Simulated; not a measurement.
Reactions of CH$_{5}$AlFGa (`F[CH2][AlH][GaH2]`).

Gas-phase electronic energies from the program, PBE0-D4/def2-TZVP geometries. CCSD(T)/CBS adds triple-zeta CCSD(T) − MP2 to the extrapolated MP2 energy (def2 sets, frozen cores). This one scheme is used for every species, atoms too. For atomizations the MP2-based limit and the directly extrapolated one differ by several kJ/mol either way, and by 10 to 25 for some Ge, Se and Sn compounds, so smaller differences from it don't rank the levels. No spin–orbit coupling; open shells (•) take unrestricted orbitals. Spin–orbit coupling would lower the free atoms: a little for Al, C, F; clearly for Ga. def2 core potentials past Kr. Bonds to Ga, I are less sure, by a few kJ/mol each and by 10 to 20 or more in all where they break to atoms, as the def2 sets lack core-valence functions. Scalar relativity is left out up to krypton. Each species was taken in one conformer, which may not be the lowest. Close contacts that the SMILES don't draw, and that count in the energies: Ga···O 2.22 Å in `CO[CH2][AlH][GaH2]`.

(1) Order these by ΔE at CCSD(T)/CBS, lowest first. (Estimate.)
A. `F[CH2][AlH][GaH2]` → Al• + C• + F• + Ga• + 5 H•
B. `F[CH2][AlH][GaH2]` + HI → `F[CH2][AlH][I]` + `[GaH3]`
C. `F[CH2][AlH][GaH2]` + `C[SiH3]` → `[SiH3][CH2][AlH][GaH2]` + `CF`
D. `F[CH2][AlH][GaH2]` + CH₃SH → `C[S][AlH][CH2]F` + `[GaH3]`
E. `F[CH2][AlH][GaH2]` + `COC=N` → `CO/C=[N]/[GaH2]` + `F[CH2][AlH2]`
F. `F[CH2][AlH][GaH2]` + `COC` → `CO[CH2][AlH][GaH2]` + `CF`
G. `F[CH2][AlH][GaH2]` + NH₃ → `[NH2][AlH][GaH2]` + `CF`

Largest T1 diagnostic: 0.018, for Al•.

Results:

(1) B (-31.3 kcal/mol), G (-28.2 kcal/mol), D (-20.6 kcal/mol), C (-8.6 kcal/mol), F (-6.4 kcal/mol), E (-2.7 kcal/mol), A (+610.6 kcal/mol).

Wall-clock times of runs on species here (2 to 13 atoms): PBE0-D4/def2-TZVP relaxation (16 runs), 2 s to 2 min each on 2 to 4 threads, plus one NVIDIA H100 GPU for one of the runs; PBE0-D4/def2-TZVP vibrational analysis (15 runs), 3.6 s to 2.4 min each on 2 to 4 threads, plus one NVIDIA H100 GPU for one of the runs. They ran on various AMD EPYC, Arm Neoverse and Intel Xeon processors (where recorded). Some hosts and some GPUs were shared with other jobs. The program was a development build.
